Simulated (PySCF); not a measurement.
## Ionisation energy of Mt⁹¹⁺ by level of theory

Mt⁹¹⁺ [Ar] (1S) → Mt⁹²⁺ [Ne] 3s2 3p5 (2P), as a difference of total energies. Calculation: PySCF 2.14, in an uncontracted even-tempered set (16 s from 38 bohr⁻², ratio 2.5; 13 p from 49 bohr⁻², ratio 2.5; 4 d from 190 bohr⁻², ratio 2.7; 4 f from 290 bohr⁻², ratio 2.7); scalar relativity by spin-free X2C-1e. Correlated levels: outer shells: 1s2 frozen; virtual orbitals above 40 to 60 times the deepest correlated orbital energy dropped. The calculations carry no spin-orbit coupling.

```tsv
method	ionisation energy (eV)
UHF	15219.3
MP2 (outer shells)	15220.8
SCS-MP2 (outer shells)	15220.7
CCSD (outer shells)	15220.8
CCSD(T) (outer shells)	15220.8
```

A first-order spin-orbit estimate (lowest level to lowest level, LS coupling) adds -691.0 eV.

Breit and QED terms and the two-electron picture change are absent.

For comparison: 14500 ± 300 eV (theoretical estimate listed by NIST; NIST Atomic Spectra Database, ionization energies).
